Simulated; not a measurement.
A set of 12 reactions (redistribution), with CCSD(T)/CBS values in kJ/mol:

```tsv
reaction	ΔE
`[OH][GeH2][NH][SiH](O)Cl` + `O[SiH](O)O[SiH](O)F` → `[OH][GeH2][O][SiH](O)O` + `O[Si@H](F)N[Si@H](O)Cl`	24.9
`C=N[SiH2]F` + `[Cl][GeH]([Cl])[Br]` → `C=N[SiH2]Cl` + `[F][GeH]([Cl])[Br]`	47.4
`C=C[SiH2]N[SiH](Cl)Cl` + `O[SiH](O)[SiH](F)F` → `C=C[SiH2][SiH](F)F` + `O[SiH](O)N[SiH](Cl)Cl`	-36.6
`[OH][GeH2][NH][SiH](O)Cl` + `O[SiH2]N[SiH3]` → `[OH][GeH2][NH][SiH3]` + `O[SiH2]N[SiH](O)Cl`	11.4
`C[SiH2]BS` + `C#CBO` → `C#CB[SiH2]C` + `OBS`	26.5
`O[SiH](O)F` + `N[SiH](N)O` → `O[Si](O)(O)F` + `N[SiH2]N`	4.4
`C[Si](F)(F)[SiH3]` + `C=[C](F)[InH2]` → `C=[C]([SiH3])[InH2]` + `C[Si](F)(F)F`	-257.8
`[Cl][Sn][Cl]` + `CO[Si]C` → `[CH3][Sn][Cl]` + `CO[Si]Cl`	1.4
`[F][Zn][CH2]BCl` + `[AlH2][SiH3]` → `[AlH2][BH]Cl` + `[F][Zn][CH2][SiH3]`	68.1
`[CH3][Ga]([CH3])[CH]=O` + `O=C1C[SiH2]1` → `[CH3][GaH][CH]=O` + `CC1[SiH2]C1=O`	36.6
`C=C[SiH2]N[SiH](Cl)Cl` + `C[SiH](F)[GeH3]` → `C=C[SiH2][GeH3]` + `C[SiH](F)N[SiH](Cl)Cl`	-27.0
`[SiH3][O][GaH2]` + `C[SiH](O)[GaH2]` → `O[SiH]([SiH3])[GaH2]` + `C[O][GaH2]`	200.8
```

Gas-phase electronic energies from the program, PBE0-D4/def2-TZVP geometries. CBS: MP2 limit from def2 TZ/QZ plus the TZ coupled-cluster correction, frozen cores. This one scheme is used for every species. Functionals use def2-TZVPP. B3LYP here is the variant with VWN-RPA as its local correlation; programs differ in this. Elements past krypton have def2 core potentials. For Br, Ga, Ge, In, Sn outer-core shells are correlated without core-valence functions, which leaves a few kJ/mol of doubt a bond. Scalar relativity is left out up to krypton. Each species was taken in one conformer, which may not be the lowest.

(1) Give the mean, mean absolute and largest difference (level minus CCSD(T)/CBS, kJ/mol) for: r2SCAN-D4, PBE0-D4, B3LYP-D4, ωB97X-V, ωB97M-V, B2PLYP, PBE, r2SCAN, PBE0, MP2/def2-TZVPP, CCSD(T)/def2-TZVPP, HF/def2-QZVPP, HF/CBS(def2), MP2/CBS(def2). (Best estimate.)

The largest T1 diagnostic in the set is 0.017, for `O=C1C[SiH2]1` (customary mark 0.02).

CCSD(T)/CBS is a level of theory with its own doubt, and the functionals carry their triple-zeta basis error, so these figures describe this set and don't rank the functionals.

Results:

(1) The calculation gave: 
| level | mean | mean absolute | largest |
| --- | --- | --- | --- |
| r2SCAN-D4 | -0.6 | 5.9 | 20.8 |
| PBE0-D4 | 0.1 | 6.9 | 29.9 |
| B3LYP-D4 | 1.1 | 5.0 | 22.7 |
| ωB97X-V | 0.6 | 4.6 | 25.1 |
| ωB97M-V | 0.2 | 2.6 | 13.5 |
| B2PLYP | 0.2 | 2.1 | 9.9 |
| PBE | 0.0 | 10.4 | 48.4 |
| r2SCAN | -0.7 | 6.0 | 21.3 |
| PBE0 | -0.2 | 7.4 | 31.7 |
| MP2/def2-TZVPP | -0.5 | 3.7 | -16.2 |
| CCSD(T)/def2-TZVPP | -0.5 | 1.6 | -4.2 |
| HF/def2-QZVPP | -0.5 | 5.6 | 21.7 |
| HF/CBS(def2) | -0.6 | 5.7 | 21.9 |
| MP2/CBS(def2) | -0.1 | 3.6 | -19.4 |

Wall times of runs on species here (3 to 14 atoms): PBE0-D4/def2-TZVPP single point (46 runs), 0.85 to 14 s each on 2 to 4 threads, plus one NVIDIA H100 GPU for 9 of the runs; r2SCAN-D4/def2-TZVPP single point (46 runs), 1.4 to 12 s each on 2 to 4 threads, plus one NVIDIA H100 GPU for 9 of the runs; wB97X-V/def2-TZVPP single point (46 runs), 2.2 to 18 s each on 2 to 4 threads, plus one NVIDIA H100 GPU for 9 of the runs; wB97M-V/def2-TZVPP single point (46 runs), 2.9 to 26 s each on 2 to 4 threads, plus one NVIDIA H100 GPU for 9 of the runs; PBE0-D4/def2-TZVP relaxation (46 runs), 5.5 s to 4.2 min each on 2 to 4 threads, plus one NVIDIA H100 GPU for 10 of the runs; PBE0-D4/def2-TZVP vibrational analysis (28 runs), 18 s to 4.6 min each on 2 to 4 threads. They ran on various AMD EPYC, Arm Neoverse and Intel Xeon processors (where recorded). Some hosts and some GPUs were shared, so the times are rough. The program was a development build.
